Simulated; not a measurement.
All-electron atom: neutral polonium in [Hg] 6p4.

Method: scalar-relativistic Kohn-Sham, SCAN, spin-unpolarised, spherical densities, finite nucleus; meta-GGA in the generalised Kohn-Sham scheme; Fermi nuclear charge, rms radius 5.5628 fm; computed with a radial shooting solver on a logarithmic mesh with Libxc functionals.

Energy parts (hartree):
part                       energy
total                 -22188.8490
kinetic                25240.3682
electron-nucleus      -55514.3806
Hartree                 8489.4844
exchange-correlation    -404.3210

Orbitals (lengths in bohr, moments of r in powers of bohr; r(max) is where P^2 peaks):
orbital  occ.  eigenvalue (hartree)    r(max)       <r^4>
1s          2             -3429.422  0.009479   3.138e-07
2s          2             -620.1235   0.05521  0.00004476
2p          6             -528.9746   0.04622  0.00003779
3s          2             -151.0219    0.1556    0.001595
3p          6             -124.9374    0.1563    0.001804
3d         10             -99.04574    0.1277    0.001391
4s          2             -35.38573    0.3496     0.03420
4p          6             -26.80367    0.3694     0.04613
4d         10             -17.07029    0.3748     0.06126
4f         14              -6.42843    0.3351     0.09170
5s          2              -6.42629    0.7533      0.7739
5p          6              -3.98944    0.8404       1.341
5d         10              -1.24744    0.9930       4.210
6s          2              -0.63695     1.780       36.10
6p          4              -0.21344     2.319       137.6

The highest occupied level is 6p at -5.808 eV. Summed over all electrons, <r^2> = 75.98 bohr^2, which gives a Langevin (diamagnetic) susceptibility term of -60.2 x 10^-6 cm^3/mol. The density falls to 0.001 e/bohr^3 at r = 4.72 bohr. For comparison, the ionisation energy in NIST's Atomic Spectra Database is 8.418 eV (measured). In exact Kohn-Sham theory the highest level is minus the ionisation energy, but local and semilocal functionals leave it too shallow, through self-interaction and a potential that decays too fast; potentials with the right tail come closer. The electron density at the nucleus is 3.486e+06 e/bohr^3 (large components only).

Beside tabulated values, note that spin-unpolarised runs miss the spin-polarisation part of the exchange energy of open shells, and scalar-relativistic runs lack spin-orbit coupling.

Timing: the run behind this took 0.16 s of wall time on one thread (processor not recorded).
